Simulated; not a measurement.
All-electron atom: Eu XXXIV in [Ne] 3s2 3p4 3d10 4s2 4d2 (not the ground configuration).

All-electron calculation, scalar-relativistic Kohn-Sham, exchange-only PBE, spin-polarised, spherical densities, point nucleus; open shells are filled with parallel spins first (spin-orbit coupling, left out, can overturn this in heavy ions). Program: a radial shooting solver on a logarithmic mesh with Libxc functionals.

Energy parts (eV):
total: -275480.31
kinetic: 296360.61
electron-nucleus: -628341.79
Hartree: 61642.11
exchange: -5141.24

Orbitals (lengths in bohr, moments of r in powers of bohr; <r^-3> diverges for s and p1/2; r(90%) holds 90 % of the orbital's charge):
orbital,occ.,eigenvalue (eV),r(90%),<r^4>,<r^-3>,<r>
1s up,1,-49811.25,0.0403,1.223e-06,-,0.02231
1s down,1,-49806.22,0.0403,1.223e-06,-,0.02231
2s up,1,-9322.509,0.147,0.0001934,-,0.09485
2s down,1,-9317.629,0.147,0.0001932,-,0.09483
2p up,3,-8464.914,0.136,0.0001432,10860,0.08358
2p down,3,-8458.641,0.136,0.0001432,10860,0.08358
3s up,1,-3027.710,0.356,0.006839,-,0.2438
3s down,1,-3016.848,0.356,0.006838,-,0.2438
3p up,3,-2759.758,0.359,0.006950,2396,0.2408
3p down,1,-2748.691,0.359,0.006950,2396,0.2408
3d up,5,-2413.938,0.336,0.005232,327.9,0.2173
3d down,5,-2404.000,0.336,0.005220,328.7,0.2171
4s up,1,-1421.929,0.693,0.1014,-,0.4912
4s down,1,-1410.746,0.695,0.1023,-,0.4920
4d up,2,-1186.815,0.723,0.1162,103.3,0.4977
4d down,0,-1176.404,0.725,0.1175,103.1,0.4989

The highest occupied level is 4d up at -1186.8 eV. Spin moment in Bohr magnetons: 4.

Timing: the run behind this needed 0.16 s of wall time on one thread (processor not recorded).
